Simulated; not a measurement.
The gradient vanishes at this geometry of [WF5(OH)]+ (point group C1).

```xyz
8

W      0.1820    -0.2363    -0.2690
F      1.4715    -1.4288     0.0396
F     -1.2688    -1.1294    -0.8238
F     -1.0011     1.4942    -0.6779
F      0.9067     1.4933    -0.0531
F      0.7229    -0.0565    -1.9878
O     -0.3652    -0.1742     1.4348
H     -0.6479     0.0378     2.3372
```
Charge +1, spin multiplicity 2.

### Question
Is this stationary point a minimum or a saddle point for PBE0/def2-TZVP with def2 ECPs, unrestricted? Give the evidence from the Hessian.

### Answer
Minimum. Vibrational wavenumbers (cm⁻¹): 89, 101, 145, 166, 222, 264, 270, 307, 310, 332, 525, 562 (the lowest ones). Another start of this set ends 114.2 kJ/mol lower at this level (six-coordinate with largest angles of 180° and 165°, trans F/F, F/F, F/O; that end against this one: O–W 2.23 against 1.79 Å; F–W 1.78/1.80/1.81 against 1.78/1.79/1.81/1.89/2.14 Å; sorted bond angles differing by up to 47°, perhaps another electronic state; Cs). At this point <S²> = 0.76. Spin–orbit coupling is left out, which matters for heavy atoms. The multiplicity was held at 2; other spin states were not compared, and one may lie lower.
